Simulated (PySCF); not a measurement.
SiGe2PH7O

SiGe2PH7O is a germylene (divalent Ge1, bonded to 1 O + 1 P), neutral, singlet. The structure, one conformer, was relaxed in the gas phase by PBE0-D3(BJ)/def2-SVP. No frequency run checks that it is a minimum.

SMILES: [SiH3][PH][Ge][O][GeH3]

```
atom   x (Å)   y (Å)   z (Å)
 Ge1  -0.015   0.691  -2.076
  O2   1.268  -0.329  -1.396
 Ge3   2.149  -0.607   0.136
  P4  -0.803   1.779  -0.073
 Si5  -1.801  -0.147   0.544
  H6   3.647  -0.554  -0.207
  H7   1.761   0.499   1.135
  H8   1.742  -1.997   0.650
  H9  -1.957   2.260  -0.771
 H10  -3.107   0.138   1.209
 H11  -0.890  -0.856   1.490
 H12  -2.066  -1.084  -0.603
```

Shieldings: GIAO PBE0/pcSseg-1. Shifts are against computed references at the same level: H TMS (σ 31.27 ppm), Si TMS (σ 352.0 ppm). Core levels by delta-SCF with SCAN, pcX-2 on the ionised atom and pcseg-1 elsewhere, spin-free X2C (2p3/2 is the spin-free 2p value less a third of a first-order spin-orbit splitting); from the vacuum level, for chosen atoms.

(1) Give the NMR and core-level values of the distinct atoms.

(2) By CAM-B3LYP/def2-SVPD (TDDFT singlets, Tamm-Dancoff triplets, ionisation by delta-SCF), where does absorption start, and what does vertical ionisation take?

## Answers

(1) 
```csv
atoms,bonded to,σ (ppm),δ (ppm),core level (eV)
Ge1,1 O + 1 P,503.6,-,-
O2,2 Ge,78.2,-,1s 536.87
Ge3,1 O + 3 H,1417.8,-,-
P4,1 Ge + 1 Si + 1 H,466.1,-,2p3/2 135.34
Si5,1 P + 3 H,462.3,-110.3,2p3/2 106.68
H6 H7 H8,1 Ge,25.83,5.43,-
H9,1 P,29.09,2.18,-
H10 H11 H12,1 Si,27.42,3.85,-
```

Values are those of this one static structure, with the three H of a rotating XH3 group averaged; atoms that internal rotation interchanges would show their mean in an NMR spectrum.

(2) The lowest singlet lies at 2.90 eV (f 0.005), the strongest of the first 6 at 5.06 eV (f 0.073), the lowest triplet at 2.12 eV; vertical ionisation takes 8.13 eV.

Shieldings and excitations lack spin-orbit coupling, which matters at and next to atoms heavier than Zn.

The 3 runs behind this took 2.6 min in all, one thread each of Intel Xeon Platinum 8488C on a shared host, launched as `OMP_NUM_THREADS=1 python cluster_run.py task.json out`.
